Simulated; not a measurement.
U XLVII, 46 electrons, occupied as [Kr] 4d10 (the NIST ground configuration).

Method: non-relativistic Kohn-Sham, LDA (Slater exchange, Perdew-Wang correlation), spin-unpolarised, spherical densities, point nucleus; relativity is left out, which matters for an element this heavy; computed with a radial shooting solver on a logarithmic mesh with Libxc functionals.

Energy parts (eV):
part                       energy
total                  -660942.63
kinetic                 660821.76
electron-nucleus      -1464316.11
Hartree                 151724.62
exchange-correlation     -9172.90

Orbitals (lengths in bohr, moments of r in powers of bohr; <r^-3> diverges for s and p1/2):
orbital  occ.  eigenvalue (eV)      <r^2>  <1/r>       <r^4>  <r^-3>
1s          2        -102482.2  0.0003612  91.40   3.283e-07       -
2s          2        -19505.65   0.005547  21.67  0.00005136       -
2p          6        -18941.71   0.004072  21.72  0.00003183   28110
3s          2        -6437.277    0.03275  8.624    0.001574       -
3p          6        -6168.126    0.02982  8.585    0.001360    6499
3d         10        -5667.147    0.02253  8.512   0.0008613    1176
4s          2        -2904.450     0.1284  4.245     0.02276       -
4p          6        -2780.593     0.1261  4.194     0.02233    2047
4d         10        -2556.210     0.1184  4.093     0.02047   356.5

The highest occupied level is 4d at -2556.2 eV. The density falls to 0.001 e/bohr^3 at r = 0.92 bohr. The electron density at the nucleus is 5.613e+05 e/bohr^3. Summed over all electrons, <r^2> = 2.704 bohr^2, which gives a Langevin (diamagnetic) susceptibility term of -2.14 x 10^-6 cm^3/mol. For comparison, the ionisation energy in NIST's Atomic Spectra Database is 2578 eV (theoretical). In exact Kohn-Sham theory the highest level is minus the ionisation energy; the functional's error, spin-orbit coupling or QED terms that a run lacks, the filling of open shells and the uncertainty of a tabulated value can all part the two. Virial ratio -V/T = 2.00018.

Cost: the calculation behind this took 0.09 s of wall time on one thread (processor not recorded).
